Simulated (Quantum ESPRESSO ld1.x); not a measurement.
Problem. Species: the astatine ion At+. Configuration: [Hg] 6p4. Method: Dirac Kohn-Sham, PW86 exchange with PBE correlation, spin-unpolarised, spherical densities, point nucleus; open shells are shared between the two j in proportion to 2j + 1; computed with ld1.x of Quantum ESPRESSO 7.5. Some entries of the table are withheld. Estimate them.

orbital     occ.  eigenvalue (eV)  <r> (bohr)
1s1/2          2         -95778.8     0.01527
2s1/2          2         -17351.8     0.06354
2p1/2          2              (1)     0.05196
2p3/2          4              (2)     0.06126
3s1/2          2         -4240.13      0.1652
3p1/2          2         -3937.16         (3)
3p3/2          4         -3350.78         (4)
3d3/2          4         -2860.33      0.1498
3d5/2          6         -2737.15      0.1549
4s1/2          2         -1006.07      0.3629
4p1/2          2         -873.196      0.3632
4p3/2          4         -726.997      0.3981
4d3/2          4         -512.444      0.3999
4d5/2          6         -485.193      0.4109
4f5/2          6         -206.019      0.4149
4f7/2          8         -199.534      0.4208
5s1/2          2         -194.515      0.7900
5p1/2          2         -147.250         (5)
5p3/2          4         -117.684         (6)
5d3/2          4         -50.6003       1.101
5d5/2          6         -46.7059       1.138
6s1/2          2         -27.5941       1.930
6p1/2    1.33333         -16.8396       2.282
6p3/2    2.66667         -13.5533       2.578
7s1/2          0          -5.4651       5.001
6d3/2          0          -3.8375       4.537
6d5/2          0          -3.6889       4.688
7p1/2          0          -3.4633       6.341
7p3/2          0          -3.0344       7.028
5f5/2          0              (7)       13.12
5f7/2          0              (8)       13.14

Solution. 
(1) 2p1/2 eigenvalue (eV): -16680.3
(2) 2p3/2 eigenvalue (eV): -14079.5
(3) 3p1/2 <r> (bohr): 0.1559
(4) 3p3/2 <r> (bohr): 0.1728
(5) 5p1/2 <r> (bohr): 0.8358
(6) 5p3/2 <r> (bohr): 0.9207
(7) 5f5/2 eigenvalue (eV): -0.9884
(8) 5f7/2 eigenvalue (eV): -0.9879

Run time: the calculation behind this took 0.98 s of wall time on one thread of Intel Xeon at 2.6 GHz. The host was shared with other jobs.
